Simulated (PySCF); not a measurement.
Constitutional and geometric isomers with formula CH5NSi2. Gas-phase values, no solvent. One relaxed conformer stands for each flexible species; it need not be the lowest. Strings in code marks are SMILES.

Quantity: electronic energy of isomers of CH5NSi2 relative to `C1=N[SiH2][SiH2]1`, in kcal/mol.

A: `N[SiH]=C=[SiH2]`
B: `[H]/N=[SiH]/[SiH]=C` (C–Si–Si–N torsion 180°)
C: `[SiH2]=CN=[SiH2]` (Si–C–N–Si torsion 180°)
D: `N=C=[SiH][SiH3]`
E: `C=N[SiH]=[SiH2]` (C–N–Si–Si torsion 168°)

Problem. Rank these by electronic energy of isomers of CH5NSi2 relative to `C1=N[SiH2][SiH2]1` (lowest first), as SVWN5/6-31G* // B3LYP-D3(BJ)/def2-TZVP (PySCF) gives it.

Solution. E (19.5 kcal/mol), D (20.0 kcal/mol), A (24.1 kcal/mol), B (27.0 kcal/mol), C (33.0 kcal/mol)
